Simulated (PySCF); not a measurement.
Here is a job for PySCF.
```python
from pyscf import gto, scf

mol = gto.Mole()
mol.atom = '''
    O    -0.032826    0.015634    0.660001
    C     0.024264   -0.011556   -0.487850
    H     0.034811    0.877051   -1.199067
    H     0.082215   -0.932787   -1.153838
'''
mol.basis = '6-31g**'
mol.charge = 1
mol.spin = 1
mol.verbose = 4
mol.build()

mf = scf.UHF(mol)
mf.kernel()
mf.analyze()
```

Task: What does this run give for the total energy, HOMO energy, <S^2>, number of basis functions, nuclear repulsion energy?

Result: 
```yaml
total_energy: -113.5102 Eh
HOMO energy: -23.16 eV
"<S^2>": 0.790
number_of_basis_functions: 38
nuclear_repulsion_energy: 32.0964 Eh
```

These values belong to the state on which the SCF converged, which isn't shown to be the lowest.
